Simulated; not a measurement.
The same path of C2H8O2Si (13 atoms, charge 0, multiplicity 1) was run twice with different band settings. Lost on the way: Si4–H11. Made: O5–H11.

All numbers below come from RKS PBE-D4/cc-pVDZ.

Relaxed end points:

```xyz
13
Properties=species:S:1:pos:R:3
O -1.171 1.242 0.119
C -0.955 0.042 0.892
C 0.528 -0.310 0.800
Si 1.096 -0.564 -1.007
O 0.701 0.818 -1.916
H -2.133 1.408 0.095
H -1.264 0.212 1.950
H -1.571 -0.801 0.495
H 0.724 -1.238 1.379
H 1.134 0.498 1.264
H 0.402 -1.807 -1.535
H 2.589 -0.770 -1.078
H -0.060 1.234 -1.441
```

```xyz
13
Properties=species:S:1:pos:R:3
O -1.149 1.028 -0.060
C -0.889 0.029 0.982
C 0.585 -0.325 0.904
Si 1.066 -1.300 -0.747
O 0.614 0.398 -1.856
H -2.116 1.110 -0.171
H -1.184 0.474 1.960
H -1.519 -0.873 0.798
H 0.825 -1.021 1.740
H 1.195 0.589 1.075
H 0.173 0.031 -2.649
H 2.572 -0.933 -0.680
H -0.152 0.757 -1.280
```

Common settings: climbing image yes; spring 5.0 eV/Å²; optimiser quadratic models (default); start path through a guess of the saddle point; force threshold 0.05 eV/Å; iteration limit 60; end points relaxed.

| run | movable images |
| --- | --- |
| 1 | 7 |
| 2 | 2 |

Task: What does each run give, and how far can it be trusted?

Result: Run 1: converged after 11 iterations, highest image 2.694 eV above the first end. Neighbouring images differ by up to 1.3 eV, so the band resolves the path poorly. A vibrational analysis at the climbing image gives one clearly imaginary mode, 1259i cm⁻¹: a first-order saddle point.
Run 2: converged after 22 iterations, highest image 2.694 eV above the first end. Neighbouring images differ by up to 2.2 eV, so the band resolves the path poorly. Another band between the same ends (7 images) ends at a top of the same energy, where a vibrational analysis finds 1 clearly imaginary mode. So few images can step over the top or miss a turn of the path.
The orbitals stay closed-shell, which can raise the energy where a bond breaks towards radicals; this wasn't checked here.

Wall-clock times: PBE-D4/cc-pVDZ relaxation (2 runs, 13 atoms), 19 to 25 s each; PBE-D4/cc-pVDZ vibrational analysis, 96 s; PBE-D4/cc-pVDZ path search (2 runs, 13 atoms), 95 s to 2.8 min each. They ran on 2 threads of Arm Neoverse V2. Launch command: `dft run input.yaml --threads 2 --pin off --max-ram 3072MiB --backend cpu --events-out ev --progress --plain --runs-dir out`. This isn't a like-for-like benchmark. The hosts were shared with other jobs. The program was a development build.
